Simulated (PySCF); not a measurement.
Intended: H$_{4}$BP, singlet, at a GFN2-xTB geometry, CASSCF(6,4)/cc-pVDZ in PySCF.

The PySCF input:
```python
from pyscf import gto, scf, mcscf
import numpy

mol = gto.Mole()
mol.atom = '''
    B     0.07134127   -0.41867794   -1.21274011
    H    -0.67566747   -0.00757747   -2.01214832
    H     0.80960934   -1.28310179   -1.48442153
    P    -0.09327619    0.11541410    0.54148181
    H    -0.30084876    1.47488928    0.45073191
    H     1.20934339    0.17796818    0.98731125
'''
mol.basis = 'cc-pvdz'
mol.verbose = 3
mol.build()

mf = scf.RHF(mol)
mf.kernel()
mc = mcscf.CASSCF(mf, 4, 6)
mc.fix_spin_(ss=0.0)
mc.max_cycle_macro = 1
mc.kernel()
occ = numpy.linalg.eigvalsh(mc.fcisolver.make_rdm1(mc.ci, mc.ncas, mc.nelecas))[::-1]
ss = mc.fcisolver.spin_square(mc.ci, mc.ncas, mc.nelecas)[0]
print('natural occupations', occ.round(4), ' <S^2>', round(ss, 4))
```

It wrote (shortened):

```
converged SCF energy = -367.722402624912
CASSCF energy = -367.734260383543
CASCI E = -367.734260383543  E(CI) = -7.40762429094383  S^2 = 0.0000000
natural occupations [1.9999 1.9991 1.9685 0.0325]  <S^2> 0.0
```

Question: What went wrong, and how is it mended?

Answer: max_cycle_macro is too small. The CASSCF stops unconverged after one macro iteration, at -367.73426 Eh. The lines printed give no warning of it ("converged" refers to the RHF step), so check `mc.converged`. Mend: leave the default.
```diff
 mc.fix_spin_(ss=0.0)
-mc.max_cycle_macro = 1
 mc.kernel()
```
The mended run converges to -367.73609 Eh.
